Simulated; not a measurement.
Ideal-gas functions of BBrClH3Si (`B[SiH](Cl)Br`) at 298.15 K and 1 bar, from a frequency run at PBE0-D4/def2-TZVP.

Molar mass 157.28 g/mol, point group C1 (symmetry number 1), electronic degeneracy 1, moments of inertia 96.883, 353.934, 411.087 u Å². Harmonic wavenumbers (cm⁻¹, unscaled): 96, 133, 184, 360, 515, 571, 595, 673, 720, 824, 888, 1120, 2263, 2607, 2716.

Use S(trans) = R[1.5 ln M + 2.5 ln T − 1.1517]; rotational temperatures θ = 24.2544 K / I; S(rot) = R[ln(√π/σ · √(T³/θAθBθC)) + 1.5]; for each mode x = 1.438777 ν̃/T, S = R[x/(eˣ − 1) − ln(1 − e⁻ˣ)] and H = RT x/(eˣ − 1); 1 cm⁻¹ = 0.0119627 kJ/mol; R = 8.31446 J/(mol·K).

Q: By hand: the entropy, in J/(mol·K).

A: Translation 171.9. Rotation: θ = 0.2503, 0.0685, 0.059 K, giving 117.0. Vibration, mode by mode: 14.79, 12.14, 9.57, 4.69, 2.60, 2.10, 1.92, 1.42, 1.19, 0.79, 0.61, 0.24, 0.00, 0.00, 0.00, in all 52.1. Electronic 0.0. Sum 341.0 J/(mol·K).

Q: By hand: H − E and G − E in kJ/mol, counted from the electronic energy.

A: Zero-point energy ½ × 14265 × 0.0119627 = 85.3; thermal vibration 8.6; translation, rotation and pV give 4 RT = 9.9. H − E = 103.8 kJ/mol, and G − E = 103.8 − 298.15 × 341.0/1000 = 2.1 kJ/mol.

Vibration gives 15 % of the entropy, 26.9 J/(mol·K) of it from the modes under 150 cm⁻¹: soft modes count most, and the harmonic formula is weakest for them. The sum counts one conformer and one mirror image; others add a mixing term.

Wall times of runs on this molecule (7 atoms): PBE0-D4/def2-TZVP relaxation, 40 s; PBE0-D4/def2-TZVP vibrational analysis, 2.4 min. They ran on 2 threads of Arm Neoverse V2. The hosts were shared, so the times are rough. The program was a development build.
